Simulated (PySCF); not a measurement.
# How the method moves the HOMO and LUMO of `CB(C#N)C#N`

Compound: C3H3BN2.
Cartesian coordinates in Å at the PBE0-D3(BJ)/def2-SVP level; atoms count from 1:
```xyz
9
C3H3BN2 angstrom
C     -1.1146   -0.4615    0.1370
B      0.3211    0.0941   -0.0532
C      1.5626   -0.8164   -0.0941
N      2.4788   -1.5286   -0.1215
C      0.5648    1.6101   -0.1966
N      0.7190    2.7555   -0.3022
H     -1.7785   -0.0658   -0.6507
H     -1.1772   -1.5557    0.1669
H     -1.5183   -0.0491    1.0807
```

Basis pcSseg-2 throughout (PySCF), one geometry. Isolated species at its PBE0-D3(BJ)/def2-SVP geometry, gas phase.

Question: How do the orbital energies, the gap and the dipole change with the method?

Answer: 
| method | kind | HOMO (eV) | LUMO (eV) | gap (eV) | μ (D) | SCF cycles |
| --- | --- | --- | --- | --- | --- | --- |
| BLYP | GGA | -8.68 | -4.56 | 4.12 | 3.63 | 16 |
| OPBE | GGA | -8.76 | -4.61 | 4.14 | 3.66 | 16 |
| B97-D | GGA | -8.78 | -4.56 | 4.22 | 3.65 | 16 |
| PBE | GGA | -8.80 | -4.73 | 4.08 | 3.67 | 16 |
| KT2 | GGA | -8.82 | -4.70 | 4.12 | 3.61 | 16 |
| KT3 | GGA | -8.85 | -4.65 | 4.20 | 3.58 | 16 |
| BP86 | GGA | -8.89 | -4.80 | 4.10 | 3.67 | 16 |
| LDA | LDA | -8.99 | -5.00 | 3.99 | 3.79 | 16 |
| B97-2 | global hybrid | -9.94 | -3.84 | 6.10 | 3.71 | 14 |
| B3LYP | global hybrid | -9.98 | -4.04 | 5.95 | 3.70 | 15 |
| PBE0 | global hybrid | -10.23 | -3.85 | 6.37 | 3.73 | 15 |
| mPW1PW91 | global hybrid | -10.25 | -3.86 | 6.39 | 3.73 | 15 |
| BHandHLYP | global hybrid | -11.51 | -2.82 | 8.70 | 3.78 | 14 |
| CAM-B3LYP | range-separated hybrid | -11.68 | -2.75 | 8.93 | 3.77 | 13 |
| wB97X-D | range-separated hybrid | -12.14 | -2.01 | 10.13 | 3.75 | 14 |
| LC-wPBE | range-separated hybrid | -13.11 | -1.63 | 11.48 | 3.81 | 14 |
| HF | Hartree–Fock | -13.44 | -0.18 | 13.26 | 3.86 | 12 |

The HOMO spans 4.77 eV, from BLYP down to HF, and the gap runs from 3.99 eV (LDA) to 13.26 eV (HF). Over the methods BLYP (0 %), OPBE (0 %), B97-D (0 %), PBE (0 %), KT2 (0 %), KT3 (0 %), BP86 (0 %), LDA (0 %), B97-2 (21 %), B3LYP (20 %), PBE0 (25 %), mPW1PW91 (25 %), BHandHLYP (50 %), HF (100 %), a straight line through the gap against the share of exact exchange rises by 0.91 eV for each 10 % (correlation coefficient 1.000). The dipole ranges from 3.58 D (KT3) to 3.86 D (HF). This basis has no diffuse functions.

Cost: 17 timed runs behind this (inputs of 9 atoms) needed 12 to 33 s of wall time each (median 28 s), on one thread of Arm Neoverse V1 or Intel Xeon 6975P-C. Of these: HF/pcSseg-2 NMR shielding, 12 s; PBE0/pcSseg-2 NMR shielding, 17 s; CAM-B3LYP/pcSseg-2 NMR shielding, 22 s; PBE/pcSseg-2 NMR shielding, 33 s; BP86/pcSseg-2 NMR shielding, 33 s; KT3/pcSseg-2 NMR shielding, 33 s. This isn't a like-for-like benchmark. The hosts were shared with other jobs.
